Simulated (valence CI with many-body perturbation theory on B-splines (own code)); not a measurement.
**Which ion has this spectrum?**

A relativistic CI+MBPT calculation for an atom or ion with 32 electrons gives these levels (Ry):

```
J  Parity       E     g
0    even    0.00      
1    even   62.47  1.49
2    even   62.97  1.15
2     odd   77.52  1.50
1     odd   79.27  1.12
2     odd   83.55  0.75
1     odd   86.09  0.84
2     odd   96.32  1.28
3     odd   96.50  1.10
1    even   98.76  0.47
2    even   99.31  1.10
3    even  111.20  1.33
2    even  112.24  1.04
3    even  118.46  0.81
```

The energies are calculated, and their last digits are not significant.

Q: Which is it?
A. Hs76+
B. Ds78+
C. Bh75+
D. Mt77+

A: B. Ds78+, ground level (4s^2 4p1/2^2) J=0.

Time and hardware: the calculation behind this took 3 min (wall time) on one thread of Arm Neoverse V2. The host was shared with other jobs.
